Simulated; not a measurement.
All-electron atom: At+ in [Hg] 6p4. Calculated with a radial shooting solver on a logarithmic mesh with Libxc functionals: scalar-relativistic Kohn-Sham, Slater X-alpha with alpha = 0.556, spin-polarised, spherical densities, point nucleus; open shells are filled with parallel spins first (spin-orbit coupling, left out, can overturn this in heavy ions).

Normalised radial functions P(r) = r R(r), r in bohr:

r	6s up	6p up	6p down
0.00126	0.0493	0.0017	0.0017
0.001708	0.0596	0.0027	0.0027
0.002314	0.0709	0.0044	0.0045
0.003137	0.0821	0.0072	0.0072
0.004251	0.0916	0.0117	0.0117
0.005761	0.0964	0.0186	0.0187
0.007808	0.0924	0.0291	0.0292
0.01058	0.0742	0.0442	0.0443
0.01434	0.0370	0.0642	0.0644
0.01944	-0.0201	0.0873	0.0875
0.02634	-0.0876	0.1070	0.1073
0.0357	-0.1396	0.1104	0.1107
0.04838	-0.1351	0.0793	0.0796
0.06557	-0.0417	0.0028	0.0029
0.08816	0.1095	-0.0964	-0.0967
0.1195	0.2080	-0.1559	-0.1564
0.1619	0.1059	-0.0884	-0.0886
0.2195	-0.1624	0.0970	0.0974
0.2974	-0.2900	0.2227	0.2234
0.4031	-0.0294	0.0959	0.0959
0.5463	0.3689	-0.2061	-0.2070
0.7404	0.3673	-0.3438	-0.3443
1.003	-0.1478	-0.1009	-0.0987
1.36	-0.6981	0.3521	0.3560
1.843	-0.8354	0.6726	0.6714
2.498	-0.5850	0.6847	0.6779
3.385	-0.2584	0.4662	0.4657
4.588	-0.0683	0.2134	0.2220
6.218	-0.0095	0.0609	0.0687
8.427	-0.0006	0.0096	0.0122

6s up: eigenvalue -25.758 eV, 5 radial nodes at r = 0.0176, 0.0715, 0.184, 0.412, 0.934 bohr, <r> = 1.95 bohr, 90 % of the charge inside 2.82 bohr. 6p up: eigenvalue -12.866 eV, 4 radial nodes at r = 0.0662, 0.189, 0.446, 1.08 bohr, <r> = 2.55 bohr, 90 % of the charge inside 3.76 bohr. 6p down: eigenvalue -11.580 eV, 4 radial nodes at r = 0.0662, 0.189, 0.446, 1.08 bohr, <r> = 2.57 bohr, 90 % of the charge inside 3.82 bohr.

Time and hardware: the calculation behind this took 0.43 s on one thread (processor not recorded).
